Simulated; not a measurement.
Computed with an electronic-structure code on PBE0-D4/def2-TZVP structures; ΔE is electronic, products minus reactants. CBS: MP2 limit from def2 TZ/QZ plus the TZ coupled-cluster correction, frozen cores. DFT in def2-TZVPP. One conformer a species, not always the lowest.

Consider the redistribution: `CN[SiH](C)N` + `N[SiH](F)[SiH2][SiH3]` → `C[Si@H](N)[Si@@H](N)F` + `CN[SiH2][SiH3]`.

`CN[SiH](C)N`:

Z-matrix (Å, degrees):
```
C
N 1 1.445
H 1 1.092 2 109.2
H 1 1.098 2 113.4 3 120.0
H 1 1.095 2 111.5 3 -118.0
Si 2 1.712 1 125.2 3 -24.5
H 2 1.006 1 114.4 3 173.6
N 6 1.718 2 107.8 1 57.2
C 6 1.869 2 116.5 1 -60.8
H 6 1.495 2 102.9 1 -179.6
H 8 1.006 6 120.8 2 -154.4
H 8 1.007 6 120.9 2 56.8
H 9 1.093 6 111.2 2 59.1
H 9 1.094 6 111.5 2 179.6
H 9 1.093 6 110.4 2 -60.8
```

`N[SiH](F)[SiH2][SiH3]`:

Cartesian coordinates in Å:
```
N -2.038 -0.732 0.409
Si -0.703 -0.377 1.402
F -1.092 0.316 2.802
Si 0.714 1.068 0.230
Si 1.509 -0.023 -1.680
H -2.626 -1.532 0.579
H -2.520 -0.020 -0.114
H -0.078 -1.673 1.764
H 1.849 1.502 1.090
H -0.050 2.282 -0.182
H 0.374 -0.317 -2.595
H 2.503 0.813 -2.406
H 2.157 -1.307 -1.300
```

`C[Si@H](N)[Si@@H](N)F`:

Cartesian coordinates in Å:
```
C -0.469 -1.401 1.430
Si -0.867 -0.492 -0.154
N 0.034 -1.236 -1.439
Si -0.062 1.709 -0.103
N 1.633 1.564 -0.035
F -0.594 2.479 -1.423
H -1.015 -0.964 2.270
H -0.757 -2.453 1.360
H 0.599 -1.347 1.649
H -2.353 -0.513 -0.342
H 0.029 -2.244 -1.506
H -0.034 -0.835 -2.362
H -0.487 2.574 1.029
H 2.095 0.825 -0.540
H 2.248 2.335 0.166
```

`CN[SiH2][SiH3]`:

```xyz
13

C    -1.093   -0.839    1.427
N     0.317   -0.583    1.220
Si    0.890    0.700    0.225
Si    0.286    0.557   -2.046
H    -1.629    0.112    1.496
H    -1.256   -1.367    2.371
H    -1.562   -1.423    0.625
H     0.890   -1.410    1.282
H     2.375    0.704    0.328
H     0.346    1.984    0.753
H    -1.196    0.499   -2.199
H     0.853   -0.672   -2.670
H     0.779    1.737   -2.811
```

```json
{"level": "ωB97M-V", "ΔE (kcal/mol)": "9.8"}
{"level": "r2SCAN", "ΔE (kcal/mol)": "10.0"}
{"level": "SCS-MP2/def2-TZVPP", "ΔE (kcal/mol)": "9.3"}
{"level": "CCSD/def2-TZVPP", "ΔE (kcal/mol)": "9.8"}
```

**Question.** What does CCSD(T)/CBS give? (An estimate is asked.)

**Answer.** Computed: +9.9 kcal/mol. The listed levels differ from it by -0.1, 0.1, -0.6, -0.1 kcal/mol.

Largest T1 diagnostic among the species: 0.013.

CCSD(T)/CBS has its own doubt, a few kJ/mol and more with outer-core shells, so smaller differences from it don't rank the levels.

Wall-clock times of runs on species here (13 to 15 atoms): PBE0-D4/def2-TZVPP single point (4 runs), 1.8 to 3.7 s each on 2 to 4 threads, plus one NVIDIA H100 GPU for one of the runs; wB97M-V/def2-TZVPP single point (4 runs), 3.9 to 13 s each on 2 to 4 threads, plus one NVIDIA H100 GPU for one of the runs; PBE0-D4/def2-TZVP relaxation (4 runs), 17 to 80 s each on 2 to 4 threads, plus one NVIDIA H100 GPU for one of the runs; CCSD(T)/def2-TZVPP single point (4 runs), 6.5 s to 14 min each on 2 to 4 threads, plus one NVIDIA H100 GPU for one of the runs. They ran on various AMD EPYC, Arm Neoverse and Intel Xeon processors (where recorded). Some hosts and some GPUs were shared with other jobs. The program was a development build.
